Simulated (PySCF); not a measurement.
**A fit for the 29Si shielding**

GIAO PBE0/pcSseg-1 on PBE0-D3(BJ)/def2-SVP geometries (PySCF 2.14, gas phase, non-relativistic):

| SMILES | Hirshfeld charge (e) of Si | σ(Si) (ppm) |
| --- | --- | --- |
| C=C[SiH](O)O | 0.454 | 377.9 |
| O[SiH](O)CCl | 0.453 | 374.9 |
| O[SiH](O)P | 0.407 | 350.6 |
| CN[SiH](O)O | 0.474 | 382.4 |
| O=CO[SiH](O)O | 0.532 | 394.6 |

Q: Fit σ(Si) as a line in the Hirshfeld charge of Si. How well does it hold?

A: σ = 219.2 + 338.0 x, with x in e; correlation +0.95, rms deviation 4.5 ppm, largest 6.2 ppm at `O[SiH](O)P`. A charge says how many electrons sit at the atom, not how easily they circulate, so such a line holds only within like compounds.

Q: A further member, `C#C[SiH](O)O`, has x = 0.479. What does the line predict, and what does the calculation give?

A: The line gives 381.1 ppm; the calculation 400.3 ppm, a difference of 19.2 ppm, outside the usual scatter of the fit.

Cost: 6 timed runs behind this (PBE0/pcSseg-1 NMR shielding; inputs of 9 to 12 atoms) needed 6.3 to 17 s of wall time each (median 9.6 s), on one thread (processor not recorded).
